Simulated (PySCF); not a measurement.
A GIAO shielding run with PySCF 2.14.0 with density-fitted response routines (density fitting, non-relativistic, gas phase) on SMILES C#C[C@@H](C)[C@@H]1SC[Si@H]1F, C6H9FSSi:

```
$ OMP_NUM_THREADS=1 python probes_run.py task.json out

{"job": {"kind": "nmr", "xc": "PBE0", "basis": "pcSseg-1"}, "charge": 0, "multiplicity": 1}
C     -2.263187    -1.209161     1.241479
C     -1.637856    -0.837511     0.291071
C     -0.876449    -0.350881    -0.845539
C     -1.793283     0.354599    -1.846904
C      0.218049     0.588087    -0.337234
S      1.446593     1.018931    -1.660626
C      2.781678     0.356206    -0.575931
Si     1.564745    -0.149083     0.799575
F      1.784880     0.715726     2.141887
H     -2.821272    -1.548003     2.062519
H     -0.401621    -1.207665    -1.339867
H     -2.538303    -0.336446    -2.234629
H     -2.307331     1.185558    -1.367956
H     -1.200039     0.739520    -2.674167
H     -0.236595     1.512453     0.025044
H      3.316067    -0.438147    -1.089302
H      3.484347     1.148980    -0.330121
H      1.470818    -1.536845     1.199526
```

Hardware: 1 thread of an Arm Neoverse N1, shared host. The job also computes population analyses, field gradients, ring-centre shieldings.

Question: How large is the calculation?

Answer: 84 electrons, 212 basis functions and 1143 auxiliary functions.

Question: How long does it take, and how much memory does it need?

Answer: 70 s of wall time, with 14 SCF cycles and 5 response iterations; peak memory 0.95 GiB. Times on a shared host scatter by some tens of per cent.
